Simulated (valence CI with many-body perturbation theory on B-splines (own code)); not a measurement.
E1 line list for Hs93+

Computed by configuration interaction combined with many-body perturbation theory (CI+MBPT): five valence electrons over a frozen Dirac-Fock core [Ne], radial functions for each j: 9 s, 9 p, 8 d, 6 f, 3 g, 1 h, with the one-electron correlation potential Σ1, the two-electron term Σ2, the three-electron term Σ3, Breit, model QED; selected CI, second order for the rest (own B-spline code, finite nucleus).

The last digits are not significant, and no measured levels were compared; by estimate large intervals hold to a few tenths of a per cent, small ones and those within an open d or f shell to about a per cent. Among the levels kept, up to 620 cm⁻¹ of a level comes from second order outside the variational space, and about a tenth of that is noise between levels of different J, which matters for small intervals.

Lines 101 to 150 of 224 in falling wavelength, among levels below 30592 × 10³ cm⁻¹, chosen from the strongest by gf and those to the six lowest levels. Wavelengths and rates use the calculated energies. Electric multipoles are in the length gauge, E1 and E2 with the static RPA response of the core. Weak lines are less certain than strong ones. Lines between different terms over intervals too small for the method are left out, as are lines whose strength nearly cancels. The highest levels of a list are the least certain.

Levels are named by their leading jj configuration (3d3/2^4 stands for four electrons in 3d with j = 3/2), which in mixed levels can hold well under half, so a name can repeat and another be missing. Letters in brackets count levels of one name in rising energy.

| λ vac (nm) | Upper | Lower | A (s⁻¹) | log gf | Branch % |
| --- | --- | --- | --- | --- | --- |
| 1.602 | (3s 3p1/2^2 3p3/2 3d5/2) J=7/2 [b] | (3s^2 3p1/2 3p3/2 3d3/2) J=5/2 [b] | 1.71e+11 | -1.28 | 0.6 |
| 1.577 | (3s^2 3p1/2 3d3/2 3d5/2) J=1/2 | (3s^2 3p1/2 3p3/2 3d3/2) J=1/2 [c] | 1.61e+11 | -1.92 | 5.1 |
| 1.544 | (3s^2 3p1/2 3d3/2 3d5/2) J=5/2 [b] | (3s^2 3p1/2 3p3/2 3d3/2) J=5/2 [b] | 8.34e+10 | -1.75 | 0.8 |
| 1.528 | (3s^2 3p1/2 3p3/2 3d5/2) J=3/2 [a] | (3s^2 3p1/2 3p3/2^2) J=1/2 | 1.36e+10 | -2.72 | 0.6 |
| 1.522 | (3s^2 3p1/2 3p3/2 3d5/2) J=7/2 [a] | (3s^2 3p1/2 3p3/2^2) J=5/2 | 7.22e+09 | -2.70 | 9.7 |
| 1.503 | (3s 3p1/2^2 3p3/2 3d5/2) J=3/2 [a] | (3s^2 3p1/2 3p3/2 3d3/2) J=3/2 [b] | 1.55e+11 | -1.68 | 1.9 |
| 1.484 | (3s 3p1/2^2 3p3/2 3d5/2) J=3/2 [a] | (3s^2 3p1/2 3p3/2 3d3/2) J=1/2 [a] | 1.25e+11 | -1.78 | 1.6 |
| 1.480 | (3s^2 3p1/2 3p3/2 3d5/2) J=3/2 [a] | (3s^2 3p1/2 3p3/2^2) J=5/2 | 1.81e+11 | -1.62 | 8.6 |
| 1.470 | (3s^2 3p1/2 3p3/2 3d5/2) J=5/2 [a] | (3s^2 3p1/2 3p3/2^2) J=5/2 | 1.16e+12 | -0.65 | 63.9 |
| 1.468 | (3s^2 3p1/2 3d3/2 3d5/2) J=5/2 [a] | (3s^2 3p1/2 3p3/2 3d3/2) J=7/2 | 5.78e+10 | -1.95 | 1.5 |
| 1.465 | (3s^2 3p1/2 3d3/2 3d5/2) J=7/2 [a] | (3s^2 3p1/2 3p3/2 3d3/2) J=7/2 | 5.26e+11 | -0.87 | 8.4 |
| 1.462 | (3s^2 3p1/2 3d3/2 3d5/2) J=5/2 [c] | (3s^2 3p1/2 3p3/2 3d3/2) J=3/2 [c] | 2.46e+12 | -0.33 | 1.1 |
| 1.461 | (3s 3p1/2^2 3p3/2 3d5/2) J=3/2 [a] | (3s^2 3p1/2 3p3/2 3d3/2) J=3/2 [a] | 7.10e+11 | -1.04 | 8.8 |
| 1.453 | (3s^2 3p1/2 3p3/2 3d5/2) J=3/2 [a] | (3s^2 3p1/2 3p3/2^2) J=3/2 | 1.60e+12 | -0.69 | 76.0 |
| 1.443 | (3s^2 3p1/2 3p3/2 3d5/2) J=5/2 [a] | (3s^2 3p1/2 3p3/2^2) J=3/2 | 5.59e+11 | -0.98 | 30.7 |
| 1.442 | (3s 3p1/2^2 3p3/2 3d5/2) J=5/2 | (3s 3p1/2^2 3p3/2^2) J=5/2 | 1.70e+12 | -0.50 | 16.8 |
| 1.439 | (3s^2 3p1/2^2 3d5/2) J=5/2 | (3s^2 3p1/2^2 3p3/2) J=3/2 | 2.51e+12 | -0.33 | 100.0 |
| 1.439 | (3s 3p1/2^2 3p3/2 3d5/2) J=1/2 | (3s^2 3p1/2 3p3/2 3d3/2) J=1/2 [b] | 1.76e+11 | -1.96 | 5.7 |
| 1.438 | (3s^2 3p1/2 3d3/2 3d5/2) J=5/2 [a] | (3s^2 3p1/2 3p3/2 3d3/2) J=5/2 [a] | 7.02e+11 | -0.88 | 18.2 |
| 1.438 | (3s^2 3p1/2 3d3/2 3d5/2) J=3/2 [b] | (3s^2 3p1/2 3p3/2 3d3/2) J=3/2 [c] | 6.13e+11 | -1.12 | 0.3 |
| 1.438 | (3s^2 3p1/2 3p3/2 3d5/2) J=3/2 [b] | (3s^2 3p1/2 3p3/2^2) J=1/2 | 2.45e+12 | -0.52 | 81.2 |
| 1.437 | (3s 3p1/2^2 3p3/2 3d5/2) J=3/2 [b] | (3s^2 3p1/2 3p3/2 3d3/2) J=3/2 [b] | 7.71e+10 | -2.02 | 0.4 |
| 1.435 | (3s^2 3p1/2 3d3/2 3d5/2) J=7/2 [a] | (3s^2 3p1/2 3p3/2 3d3/2) J=5/2 [a] | 2.05e+12 | -0.29 | 32.8 |
| 1.434 | (3s 3p1/2^2 3p3/2 3d5/2) J=3/2 [b] | (3s^2 3p1/2 3p3/2 3d3/2) J=1/2 [b] | 1.22e+12 | -0.82 | 6.9 |
| 1.434 | (3s^2 3p1/2 3d3/2 3d5/2) J=5/2 [b] | (3s^2 3p1/2 3p3/2 3d3/2) J=3/2 [b] | 2.16e+12 | -0.40 | 20.0 |
| 1.432 | (3s^2 3p1/2 3p3/2 3d5/2) J=1/2 | (3s^2 3p1/2 3p3/2^2) J=1/2 | 2.97e+12 | -0.74 | 79.0 |
| 1.432 | (3s^2 3p1/2 3d3/2 3d5/2) J=9/2 | (3s^2 3p1/2 3p3/2 3d3/2) J=7/2 | 2.56e+12 | -0.10 | 98.4 |
| 1.431 | (3s^2 3p1/2 3d3/2 3d5/2) J=3/2 [a] | (3s^2 3p1/2 3p3/2 3d3/2) J=3/2 [b] | 1.28e+12 | -0.81 | 22.2 |
| 1.431 | (3s^2 3p1/2 3p3/2 3d5/2) J=5/2 [b] | (3s^2 3p1/2 3p3/2^2) J=5/2 | 8.21e+11 | -0.82 | 16.6 |
| 1.428 | (3s^2 3p1/2 3d3/2 3d5/2) J=3/2 [a] | (3s^2 3p1/2 3p3/2 3d3/2) J=1/2 [b] | 4.74e+11 | -1.24 | 8.3 |
| 1.425 | (3s 3p1/2^2 3p3/2 3d5/2) J=1/2 | (3s^2 3p1/2 3p3/2 3d3/2) J=1/2 [a] | 2.18e+12 | -0.88 | 70.0 |
| 1.424 | (3s^2 3p1/2 3d3/2 3d5/2) J=3/2 [b] | (3s^2 3p1/2 3p3/2 3d3/2) J=1/2 [c] | 1.90e+12 | -0.64 | 0.9 |
| 1.423 | (3s 3p1/2^2 3p3/2 3d5/2) J=7/2 [a] | (3s 3p1/2^2 3p3/2^2) J=5/2 | 2.67e+12 | -0.19 | 65.3 |
| 1.421 | (3s^2 3p1/2 3d3/2 3d5/2) J=5/2 [a] | (3s^2 3p1/2 3p3/2 3d3/2) J=3/2 [a] | 2.38e+12 | -0.36 | 61.6 |
| 1.420 | (3s 3p1/2^2 3p3/2 3d5/2) J=3/2 [b] | (3s^2 3p1/2 3p3/2 3d3/2) J=1/2 [a] | 9.51e+11 | -0.94 | 5.4 |
| 1.419 | (3s^2 3p1/2 3p3/2 3d5/2) J=7/2 [b] | (3s^2 3p1/2 3p3/2^2) J=5/2 | 4.23e+12 | 0.01 | 99.6 |
| 1.419 | (3s^2 3p1/2 3d3/2 3d5/2) J=1/2 | (3s^2 3p1/2 3p3/2 3d3/2) J=3/2 [b] | 4.91e+11 | -1.53 | 15.7 |
| 1.416 | (3s^2 3p1/2 3d3/2 3d5/2) J=1/2 | (3s^2 3p1/2 3p3/2 3d3/2) J=1/2 [b] | 2.00e+12 | -0.92 | 63.9 |
| 1.414 | (3s^2 3p1/2 3d3/2 3d5/2) J=3/2 [a] | (3s^2 3p1/2 3p3/2 3d3/2) J=1/2 [a] | 4.94e+11 | -1.23 | 8.6 |
| 1.413 | (3s^2 3p1/2 3d3/2 3d5/2) J=5/2 [b] | (3s^2 3p1/2 3p3/2 3d3/2) J=5/2 [a] | 4.90e+11 | -1.06 | 4.5 |
| 1.411 | (3s 3p1/2^2 3p3/2 3d5/2) J=3/2 [a] | (3s 3p1/2^2 3p3/2^2) J=5/2 | 3.50e+11 | -1.38 | 4.4 |
| 1.410 | (3s^2 3p1/2 3d3/2 3d5/2) J=3/2 [a] | (3s^2 3p1/2 3p3/2 3d3/2) J=5/2 [a] | 3.15e+11 | -1.43 | 5.5 |
| 1.405 | (3s^2 3p1/2 3d3/2 3d5/2) J=5/2 [c] | (3s^2 3p1/2 3p3/2 3d3/2) J=5/2 [b] | 2.82e+11 | -1.30 | 0.1 |
| 1.405 | (3s^2 3p1/2 3p3/2 3d5/2) J=5/2 [b] | (3s^2 3p1/2 3p3/2^2) J=3/2 | 4.08e+12 | -0.14 | 82.3 |
| 1.404 | (3s^2 3p1/2 3d3/2 3d5/2) J=7/2 [b] | (3s^2 3p1/2 3p3/2 3d3/2) J=5/2 [b] | 2.57e+12 | -0.22 | 1.4 |
| 1.403 | (3s 3p1/2^2 3p3/2 3d5/2) J=1/2 | (3s^2 3p1/2 3p3/2 3d3/2) J=3/2 [a] | 2.54e+11 | -1.82 | 8.2 |
| 1.402 | (3s^2 3p1/2 3d3/2 3d5/2) J=1/2 | (3s^2 3p1/2 3p3/2 3d3/2) J=1/2 [a] | 2.80e+11 | -1.78 | 8.9 |
| 1.399 | (3s 3p1/2^2 3p3/2 3d5/2) J=3/2 [b] | (3s^2 3p1/2 3p3/2 3d3/2) J=3/2 [a] | 2.22e+11 | -1.58 | 1.3 |
| 1.396 | (3s^2 3p1/2 3d3/2 3d5/2) J=5/2 [b] | (3s^2 3p1/2 3p3/2 3d3/2) J=3/2 [a] | 4.68e+11 | -1.09 | 4.3 |
| 1.395 | (3s^2 3p1/2 3p3/2 3d5/2) J=3/2 [b] | (3s^2 3p1/2 3p3/2^2) J=5/2 | 3.39e+11 | -1.40 | 11.2 |

How does gf follow from A for the line at 1.602 nm?

gf = 1.4992 × (2J+1)_upper × A / σ², with σ = 6243798 cm⁻¹ and 2J+1 = 8: gf = 0.0525.

Cost: the calculation behind this took 2.8 min (wall time) on one thread of Arm Neoverse V1. The host was shared with other jobs, which can slow a run.
